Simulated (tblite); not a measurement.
Parent: `[CH3:1]/[C:2](=[CH:3]/[SiH3:4])[CH:5]([Cl:6])[Cl:7]` with C1–C2–C5–Cl6 59°, C4H8Cl2Si.

Computed geometry: GFN2-xTB, gas phase. One conformer each, not checked by frequencies here.

```csv
coordinate of the parent,value
C1–C2,1.497 Å
C2=C3,1.332 Å
C3–Si4,1.885 Å
C2–C5,1.493 Å
C5–Cl6,1.784 Å
C5–Cl7,1.787 Å
C1–C2–C3,123.8°
C1–C2–C5,115.5°
C3–C2–C5,120.7°
C2–C3–Si4,128.0°
C2–C5–Cl6,111.2°
C2–C5–Cl7,110.7°
Cl6–C5–Cl7,108.9°
```

**Question.** How does the shared frame change in `[CH3:1]/[C:2](=[C:3](/[SiH3:4])[CH:5]=[O:6])[CH:7]([Cl:8])[Cl:9]` with C2–C3–C5–O6 -178°, C1–C2–C7–Cl8 62°, C5H8Cl2OSi? Atoms pair as C1 = C1, C2 = C2, C3 = C3, Si4 = Si4, C5 = C7, Cl6 = Cl9, Cl7 = Cl8 (parent first).

**Answer.** 
```json
{"parent": "C1–C2", "relative": "C1–C2", "value in the relative": "1.501 Å", "change": "+0.004"}
{"parent": "C2=C3", "relative": "C2=C3", "value in the relative": "1.345 Å", "change": "+0.013"}
{"parent": "C3–Si4", "relative": "C3–Si4", "value in the relative": "1.907 Å", "change": "+0.022"}
{"parent": "C2–C5", "relative": "C2–C7", "value in the relative": "1.493 Å", "change": "0.000"}
{"parent": "C5–Cl6", "relative": "C7–Cl9", "value in the relative": "1.785 Å", "change": "+0.001"}
{"parent": "C5–Cl7", "relative": "C7–Cl8", "value in the relative": "1.787 Å", "change": "0.000"}
{"parent": "C1–C2–C3", "relative": "C1–C2–C3", "value in the relative": "124.6°", "change": "+0.8"}
{"parent": "C1–C2–C5", "relative": "C1–C2–C7", "value in the relative": "114.7°", "change": "-0.8"}
{"parent": "C3–C2–C5", "relative": "C3–C2–C7", "value in the relative": "120.7°", "change": "0.0"}
{"parent": "C2–C3–Si4", "relative": "C2–C3–Si4", "value in the relative": "132.1°", "change": "+4.1"}
{"parent": "C2–C5–Cl6", "relative": "C2–C7–Cl9", "value in the relative": "109.9°", "change": "-1.3"}
{"parent": "C2–C5–Cl7", "relative": "C2–C7–Cl8", "value in the relative": "109.9°", "change": "-0.8"}
{"parent": "Cl6–C5–Cl7", "relative": "Cl9–C7–Cl8", "value in the relative": "109.3°", "change": "+0.4"}
```

Of the parent's bonds, C3–Si4 changes most (+0.022 Å). Bonds of the relative outside the shared frame: C3–C5 1.456, C5=O6 1.210 Å.

**Question.** How does the shared frame change in `[CH3:1]/[C:2](=[C:3](/[F:4])[SiH3:5])[CH:6]([Cl:7])[Cl:8]` with C1–C2–C6–Cl7 -60°, C4H7Cl2FSi? Atoms pair as C1 = C1, C2 = C2, C3 = C3, Si4 = Si5, C5 = C6, Cl6 = Cl7, Cl7 = Cl8 (parent first).

**Answer.** 
```
    parent    relative  value in the relative  change
     C1–C2       C1–C2                1.493 Å  -0.004
     C2=C3       C2=C3                1.333 Å  +0.001
    C3–Si4      C3–Si5                1.902 Å  +0.017
     C2–C5       C2–C6                1.495 Å  +0.002
    C5–Cl6      C6–Cl7                1.787 Å  +0.003
    C5–Cl7      C6–Cl8                1.787 Å   0.000
  C1–C2–C3    C1–C2–C3                 122.5°    -1.3
  C1–C2–C5    C1–C2–C6                 116.6°    +1.1
  C3–C2–C5    C3–C2–C6                 120.9°    +0.2
 C2–C3–Si4   C2–C3–Si5                 129.2°    +1.2
 C2–C5–Cl6   C2–C6–Cl7                 110.7°    -0.5
 C2–C5–Cl7   C2–C6–Cl8                 110.7°     0.0
Cl6–C5–Cl7  Cl7–C6–Cl8                 108.6°    -0.3
```

Of the parent's bonds, C3–Si4 changes most (+0.017 Å). Bonds of the relative outside the shared frame: C3–F4 1.363 Å.

**Question.** How does the shared frame change in `[CH3:1][C:2]#[C:3]/[C:4]([SiH3:5])=[C:6](\[CH3:7])[CH:8]([Cl:9])[Cl:10]` with C4–C6–C8–Cl9 -127°, C7H10Cl2Si? Atoms pair as C1 = C7, C2 = C6, C3 = C4, Si4 = Si5, C5 = C8, Cl6 = Cl9, Cl7 = Cl10 (parent first).

**Answer.** 
| parent | relative | value in the relative | change |
| --- | --- | --- | --- |
| C1–C2 | C7–C6 | 1.498 Å | +0.001 |
| C2=C3 | C6=C4 | 1.346 Å | +0.014 |
| C3–Si4 | C4–Si5 | 1.901 Å | +0.016 |
| C2–C5 | C6–C8 | 1.487 Å | -0.006 |
| C5–Cl6 | C8–Cl9 | 1.786 Å | +0.002 |
| C5–Cl7 | C8–Cl10 | 1.795 Å | +0.008 |
| C1–C2–C3 | C7–C6–C4 | 123.8° | 0.0 |
| C1–C2–C5 | C7–C6–C8 | 115.6° | +0.1 |
| C3–C2–C5 | C4–C6–C8 | 120.7° | 0.0 |
| C2–C3–Si4 | C6–C4–Si5 | 125.8° | -2.2 |
| C2–C5–Cl6 | C6–C8–Cl9 | 111.8° | +0.6 |
| C2–C5–Cl7 | C6–C8–Cl10 | 110.3° | -0.4 |
| Cl6–C5–Cl7 | Cl9–C8–Cl10 | 108.4° | -0.5 |

Of the parent's bonds, C3–Si4 changes most (+0.016 Å). Bonds of the relative outside the shared frame: C1–C2 1.445, C2≡C3 1.204, C3–C4 1.411 Å.

Run times: 4 timed runs behind this (GFN2-xTB geometry optimisation; inputs of 15 to 20 atoms) needed 0.49 to 2.2 s of wall time each, on one thread of Arm Neoverse N1. The hosts were shared with other jobs.
